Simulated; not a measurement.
Species: B I. Configuration: [He] 2s2 3p1 (not the ground configuration). Calculated with a radial shooting solver on a logarithmic mesh with Libxc functionals: non-relativistic Kohn-Sham, BLYP, spin-unpolarised, spherical densities, point nucleus.

Unscreened Slater integrals over Kohn-Sham orbitals (cm^-1). Empty in this configuration: 2p.

integral,value
"F0(3p,3p)",25303
"F2(3p,3p)",13230
"F0(3p,2s)",33906
"G1(3p,2s)",1947.5
"F0(3p,1s)",36723
"G1(3p,1s)",1100.5
"F0(3p,2p)",33860
"F2(3p,2p)",5327.5
"G0(3p,2p)",2092.1
"G2(3p,2p)",2038.3
"F0(2s,2s)",111000
"F0(2s,1s)",156510
"G0(2s,1s)",11629
"F0(2s,2p)",109080
"G1(2s,2p)",67655
"F0(1s,1s)",629620
"F0(1s,2p)",152650
"G1(1s,2p)",14924
"F0(2p,2p)",107780
"F2(2p,2p)",49620

Derived for the open shells (J is the average intra-shell exchange parameter used in DFT+U). 3p: J = F2/5 = 2646 cm^-1.

Time and hardware: the calculation behind this took 0.07 s on one thread (processor not recorded).
